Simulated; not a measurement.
Molecule: cyclobuten-1-yloxysilane, C4H8OSi, net charge 0, singlet state. SMILES: [SiH3]OC1=CCC1

Atoms: Si1, O2, C3, C4, C5, C6, H7, H8, H9, H10, H11, H12, H13, H14. Bonds: Si1-O2, Si1-H7, Si1-H8, Si1-H9, O2-C3, C3-C4, C3-C6, C4-C5, C4-H10, C5-C6, C5-H11, C5-H12, C6-H13, C6-H14.

Optimised bond lengths (Å) and angles (degrees) at several levels: r2SCAN/def2-TZVP with the program; B3LYP-D3(BJ)/def2-TZVP with the program; PBE0/def2-TZVP with the program.

```tsv
coordinate	r2SCAN/def2-TZVP	B3LYP-D3(BJ)/def2-TZVP	PBE0/def2-TZVP
Si1-O2	1.660	1.661	1.657
Si1-H7	1.477	1.474	1.479
Si1-H8	1.485	1.481	1.486
O2-C3	1.350	1.349	1.342
C3-C4	1.339	1.336	1.335
C3-C6	1.509	1.513	1.505
C4-C5	1.516	1.520	1.511
C4-H10	1.082	1.080	1.081
O2-Si1-H7	105.3	105.3	105.2
O2-Si1-H8	110.8	110.7	110.8
H7-Si1-H8	110.6	110.6	110.6
H8-Si1-H9	108.9	108.9	108.9
Si1-O2-C3	124.5	126.5	126.1
```
